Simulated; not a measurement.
C$_{2}$H$_{6}$INSi, SMILES `C[SiH](I)C=N`, 11 atoms. Charge 0, multiplicity 1. Correlated methods include outer-core shells of I, which these sets cover unevenly. I takes the def2 core potential. All runs use 4 threads of an Intel Xeon on a shared host. Correlated methods freeze the cores.

Task: Give the basis size and wall time and peak host memory of each of these runs. RKS ωB97M-V/def2-QZVPP energy; RKS PBE0-D4/def2-TZVPP energy; RKS PBE0-D4/def2-QZVPP energy; RKS SPW92 (LDA)/def2-TZVPP energy; RKS ωB97M-V/def2-SVP energy; RKS BHLYP-D4/def2-TZVPP energy; RKS PBE0-D4/def2-SVP energy; RKS CAM-B3LYP-D4/def2-TZVPP energy; RKS PBE0-D4/def2-TZVP relaxation (8 steps); RHF-CCSD(T)/def2-SVP energy; RHF-CCSD(T)/def2-TZVPP energy; RHF-MP2/def2-QZVPP energy. (An estimate is asked.)

Result: The calculation gave: Other jobs shared the machine, so times are rough.

```json
{"level": "RKS SPW92 (LDA)/def2-TZVPP", "job": "energy", "functions": "269", "wall time": "1.4 s", "peak host memory (GiB)": "0.39"}
{"level": "RKS PBE0-D4/def2-SVP", "job": "energy", "functions": "116", "wall time": "1.6 s", "peak host memory (GiB)": "0.28"}
{"level": "RKS PBE0-D4/def2-TZVPP", "job": "energy", "functions": "269", "wall time": "3.2 s", "peak host memory (GiB)": "0.79"}
{"level": "RKS BHLYP-D4/def2-TZVPP", "job": "energy", "functions": "269", "wall time": "3.6 s", "peak host memory (GiB)": "0.84"}
{"level": "RKS CAM-B3LYP-D4/def2-TZVPP", "job": "energy", "functions": "269", "wall time": "4 s", "peak host memory (GiB)": "0.9"}
{"level": "RKS ωB97M-V/def2-SVP", "job": "energy", "functions": "116", "wall time": "4.5 s", "peak host memory (GiB)": "0.42"}
{"level": "RHF-CCSD(T)/def2-SVP", "job": "energy", "functions": "116", "wall time": "7.5 s", "peak host memory (GiB)": "0.71"}
{"level": "RKS PBE0-D4/def2-QZVPP", "job": "energy", "functions": "503", "wall time": "8.5 s", "peak host memory (GiB)": "2.1"}
{"level": "RKS ωB97M-V/def2-QZVPP", "job": "energy", "functions": "503", "wall time": "17 s", "peak host memory (GiB)": "2.5"}
{"level": "RHF-MP2/def2-QZVPP", "job": "energy", "functions": "503", "wall time": "29 s", "peak host memory (GiB)": "3.4"}
{"level": "RKS PBE0-D4/def2-TZVP", "job": "relaxation (8 steps)", "functions": "216", "wall time": "31 s", "peak host memory (GiB)": "0.68"}
{"level": "RHF-CCSD(T)/def2-TZVPP", "job": "energy", "functions": "269", "wall time": "3.1 min", "peak host memory (GiB)": "7.6"}
```
